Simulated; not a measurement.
The uranium ion U14+, 78 electrons, occupied as [Xe] 4f14 5d10. Method: Dirac Kohn-Sham, BLYP, spin-unpolarised, spherical densities, finite nucleus; Fermi nuclear charge, rms radius 5.8571 fm; computed with a radial shooting solver on a logarithmic mesh with Libxc functionals. Some entries of the table are withheld. Estimate them.

orbital,occ.,eigenvalue (hartree),<r> (bohr),<1/r> (bohr^-1)
1s1/2,2,-4258.790,(1),122.4
2s1/2,2,-802.3413,0.05655,30.96
2p1/2,2,-774.8538,(2),30.95
2p3/2,4,-634.1817,(3),22.79
3s1/2,2,-208.8392,0.1472,11.27
3p1/2,2,-196.1464,0.1382,11.19
3p3/2,4,-163.7329,0.1566,9.032
3d3/2,4,(4),0.1350,8.935
3d5/2,6,(5),0.1405,8.499
4s1/2,2,-59.40525,0.3199,4.836
4p1/2,2,-53.64924,0.3181,4.729
4p3/2,4,-45.18195,0.3545,3.987
4d3/2,4,-35.92586,(6),3.808
4d5/2,6,-34.36583,(7),3.656
4f5/2,6,-22.20849,0.3508,3.392
4f7/2,8,-21.80073,0.3561,3.334
5s1/2,2,-19.47913,0.6618,2.165
5p1/2,2,-17.21467,0.6860,2.061
5p3/2,4,-15.14080,0.7584,1.795
5d3/2,4,-11.74063,0.8303,1.603
5d5/2,6,-11.41200,0.8526,1.551

Answer. 
(1) 1s1/2 <r> (bohr): 0.01366
(2) 2p1/2 <r> (bohr): 0.04576
(3) 2p3/2 <r> (bohr): 0.05599
(4) 3d3/2 eigenvalue (hartree): -143.3041
(5) 3d5/2 eigenvalue (hartree): -136.7246
(6) 4d3/2 <r> (bohr): 0.3511
(7) 4d5/2 <r> (bohr): 0.3620

Cost: the run behind this took 0.14 s (wall time) on one thread (processor not recorded).
